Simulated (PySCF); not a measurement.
## Pu³⁺ (plutonium, charge +3): TPSS calculation

Configuration: [Rn] 5f5, one real determinant. All numbers are calculated (PySCF 2.14, the spin-free X2C one-electron Hamiltonian (Gaussian nucleus), in cc-pVDZ-X2C).

- Total energy: -29572.08 hartree
- One-electron energy: -40022.47 hartree
- Hartree (Coulomb) energy: 10954.90 hartree
- Exchange-correlation energy: -504.52 hartree
- ⟨S²⟩: 8.7520
- ⟨L²⟩: 24.013
- Sum of ⟨r⟩: 47.31 bohr
- Sum of ⟨r²⟩: 51.14 bohr²
- Traceless quadrupole moment −½Σ⟨3z² − r²⟩ along its main axis: 0.388 e·bohr²
- Langevin diamagnetic susceptibility: -40.5 ×10⁻⁶ cm³/mol
- Time after the integrals: of the order of 11 core-seconds

| shell | electrons | mean orbital energy (hartree) | spread (hartree) | rms radius, mean of both spins (bohr) |
| --- | --- | --- | --- | --- |
| 1s α | 1 | -4470.07326 | 0 | 0.0148 |
| 1s β | 1 | -4470.07302 | 0 | 0.0148 |
| 2s α | 1 | -843.10911 | 0 | 0.0599 |
| 2s β | 1 | -843.10871 | 0 | 0.0599 |
| 2p α | 3 | -702.06122 | 0.00306 | 0.0567 |
| 2p β | 3 | -702.06068 | 0.00314 | 0.0567 |
| 3s α | 1 | -215.22016 | 0 | 0.153 |
| 3s β | 1 | -215.20346 | 0 | 0.153 |
| 3p α | 3 | -176.01699 | 0.01197 | 0.158 |
| 3p β | 3 | -175.99864 | 0.01508 | 0.158 |
| 3d α | 5 | -140.29127 | 0.01074 | 0.145 |
| 3d β | 5 | -140.27625 | 0.01476 | 0.145 |
| 4s α | 1 | -56.30353 | 0 | 0.329 |
| 4s β | 1 | -56.29183 | 0 | 0.329 |
| 4p α | 3 | -43.40058 | 0.02233 | 0.354 |
| 4p β | 3 | -43.39158 | 0.02386 | 0.354 |
| 4d α | 5 | -29.96379 | 0.02399 | 0.371 |
| 4d β | 5 | -29.95339 | 0.02671 | 0.371 |
| 4f α | 7 | -16.28122 | 0.02209 | 0.368 |
| 4f β | 7 | -16.26232 | 0.02961 | 0.368 |
| 5s α | 1 | -13.35771 | 0 | 0.678 |
| 5s β | 1 | -13.30433 | 0 | 0.678 |
| 5p α | 3 | -9.31728 | 0.03563 | 0.761 |
| 5p β | 3 | -9.24060 | 0.04884 | 0.761 |
| 5d α | 5 | -4.93839 | 0.03129 | 0.898 |
| 5d β | 5 | -4.83308 | 0.05990 | 0.898 |
| 6s α | 1 | -2.79594 | 0 | 1.49 |
| 6s β | 1 | -2.68905 | 0 | 1.49 |
| 6p α | 3 | -1.79748 | 0.01749 | 1.81 |
| 6p β | 3 | -1.71624 | 0.03476 | 1.81 |
| 5f α | 5 | -1.08086 | 0.04329 | 1.41 |

⟨L²⟩ = 24.01 against 30 for a pure H term, so this real determinant mixes terms. Spin-orbit coupling, absent here, splits the open shell strongly.

Densities and radii are taken from the X2C orbitals without a picture-change correction, which distorts them close to the nucleus.
